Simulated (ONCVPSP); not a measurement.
## hafnium (Hf): excitation energies, all-electron against ONCV

ONCVPSP 4.0.1 input, shortened (lines: element, Z, core and valence counts, functional; n l f; lmax; l rc ep ncon nbas qcut; lloc lpopt rc5 dvloc0; l nproj debl; icmod fcfact rcfact), PBE, scalar-relativistic:

```
  Hf 72.00   10    5        4      upf
    1    0    2.00
    2    0    2.00
    2    1    6.00
    3    0    2.00
    3    1    6.00
    3    2   10.00
    4    0    2.00
    4    1    6.00
    4    2   10.00
    4    3   14.00
    5    0    2.00
    5    1    6.00
    5    2    2.00
    6    0    1.75
    6    1    0.25
    3
    0    1.60    0.00    4    8    6.30
    1    2.55    0.00    4    8    6.50
    2    1.95    0.00    4    7    4.20
    3    2.25    0.14    4    7    5.30
    4    5    1.30    3.00
    0    2    0.50
    1    2    3.00
    2    3    2.60
    3    3    2.90
    1    0.70    0.00
```

Energies are relative to the spin-unpolarised reference configuration 5s2 5p6 5d2 6s1.75 6p0.25; without spin polarisation the order of configurations can differ from experiment. Not all tests gave a result: 1 of 4 tests not solved or not reliable.

```csv
valence configuration,charge,ΔE all-electron (eV),error AE − PS (meV)
5s2 5p6 5d2 6s2 6p0,0,-0.935,+0.2
5s2 5p6 5d2 6s1 6p0,+1,7.042,-3.3
5s2 5p6 5d2 6s0 6p0,+2,21.222,-15
```

Levels in the configuration 5s2 5p6 5d2 6s0 6p0:

```csv
level,all-electron (eV),pseudo (eV)
5s,-82.083,-82.177
5p,-50.626,-50.684
5d,-16.704,-16.717
```

Note: ghosts flagged at negative energy: f at -298.2 eV; GHOST(+) flagged for s at 232.8 eV. A true bound ghost makes a file unfit for plane-wave use.

The ONCVPSP run behind this needed 12 s (wall time) on one thread (processor not recorded).
